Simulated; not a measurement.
Born–Oppenheimer molecular dynamics of H₆O₃SSi (11 atoms, charge 0, multiplicity 1). It starts at the highest image of a converged band. Of that band: The profile has 2 maxima (images 4, 8) with wells between them (image 7): this band takes more than one step, which may be the mechanism or a detour left from its start path. Neighbouring images differ by up to 1.7 eV, so the band resolves the path poorly. A vibrational analysis at the climbing image gives one clearly imaginary mode, 1067i cm⁻¹: a first-order saddle point.

All numbers below come from RKS B3LYP-D4/def2-SVP.

* ensemble: NVE (velocity Verlet)
* time step: 0.5 fs
* steps asked: 200
* starting velocities drawn for: 300 K
* seed: 10667

First frame:

```xyz
11
Properties=species:S:1:pos:R:3
Si 0.213 0.222 0.064
H -0.136 -0.088 1.740
O 1.704 -0.156 -0.557
H 1.699 -1.055 -0.920
O -0.890 1.274 -0.597
H -1.573 0.804 -1.094
O -0.500 -1.292 -0.228
H -1.292 -1.518 0.274
S 1.171 2.120 1.186
H 2.362 1.513 1.394
H 0.332 0.775 1.840
```

Q: How far do the bonds stretch over the last three quarters of this one trajectory? (Pairs bonded in most of those frames.)

A: 
```csv
bond,mean (Å),spread (Å),shortest,longest
Si1–H2,1.488,0.054,1.41,1.57
Si1–O3,1.672,0.020,1.64,1.72
Si1–O5,1.659,0.020,1.62,1.69
Si1–O7,1.671,0.033,1.62,1.73
O3–H4,0.969,0.008,0.95,0.98
O5–H6,0.969,0.040,0.91,1.03
O7–H8,0.967,0.025,0.93,1.01
S9–H10,1.359,0.008,1.35,1.38
S9–H11,1.378,0.071,1.27,1.49
```

Mean temperature of the second half: 1545 K. The conserved energy stayed within 0.41 meV per atom of its start (net change 0.04 meV per atom), so the integration is sound. The system heated up, since it started high on the potential surface and ran downhill. A run of 0.1 ps of so small a system gives no equilibrium averages. The orbitals stay closed-shell, which can raise the energy where a bond breaks towards radicals; this wasn't checked here.

Time of the run: 8.4 min on 4 threads of Arm Neoverse N1, with other jobs on the host, peak memory 0.25 GiB.
